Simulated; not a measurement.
The numbers below are computed, except where a source is named.
Species: the thorium ion Th3+. Configuration: [Rn] 5f1. Level of theory: Dirac Kohn-Sham, PBE, spin-unpolarised, spherical densities, point nucleus; open shells fill j = l - 1/2 first (a radial shooting solver on a logarithmic mesh with Libxc functionals).

Spin-orbit splittings of the eigenvalues, e(l+1/2) - e(l-1/2), with zeta = 2 splitting/(2l+1) and mean radii in bohr:

[
 {"shell": "2p", "occ.": "6", "splitting (eV)": "3435", "zeta (eV)": "2290", "<r> j=l-1/2": "0.04745", "<r> j=l+1/2": "0.05741"},
 {"shell": "3p", "occ.": "6", "splitting (eV)": "786.8", "zeta (eV)": "524.5", "<r> j=l-1/2": "0.1430", "<r> j=l+1/2": "0.1610"},
 {"shell": "3d", "occ.": "10", "splitting (eV)": "161.4", "zeta (eV)": "64.54", "<r> j=l-1/2": "0.1390", "<r> j=l+1/2": "0.1443"},
 {"shell": "4p", "occ.": "6", "splitting (eV)": "202.8", "zeta (eV)": "135.2", "<r> j=l-1/2": "0.3303", "<r> j=l+1/2": "0.3663"},
 {"shell": "4d", "occ.": "10", "splitting (eV)": "37.48", "zeta (eV)": "14.99", "<r> j=l-1/2": "0.3643", "<r> j=l+1/2": "0.3753"},
 {"shell": "4f", "occ.": "14", "splitting (eV)": "9.553", "zeta (eV)": "2.729", "<r> j=l-1/2": "0.3677", "<r> j=l+1/2": "0.3732"},
 {"shell": "5p", "occ.": "6", "splitting (eV)": "46.34", "zeta (eV)": "30.90", "<r> j=l-1/2": "0.7293", "<r> j=l+1/2": "0.8089"},
 {"shell": "5d", "occ.": "10", "splitting (eV)": "6.778", "zeta (eV)": "2.711", "<r> j=l-1/2": "0.9168", "<r> j=l+1/2": "0.9457"},
 {"shell": "5f", "occ.": "1", "splitting (eV)": "0.6319", "zeta (eV)": "0.1806", "<r> j=l-1/2": "1.569", "<r> j=l+1/2": "1.606"},
 {"shell": "6p", "occ.": "6", "splitting (eV)": "7.733", "zeta (eV)": "5.155", "<r> j=l-1/2": "1.724", "<r> j=l+1/2": "1.932"}
]

Time and hardware: the calculation behind this took 0.18 s on one thread (processor not recorded).
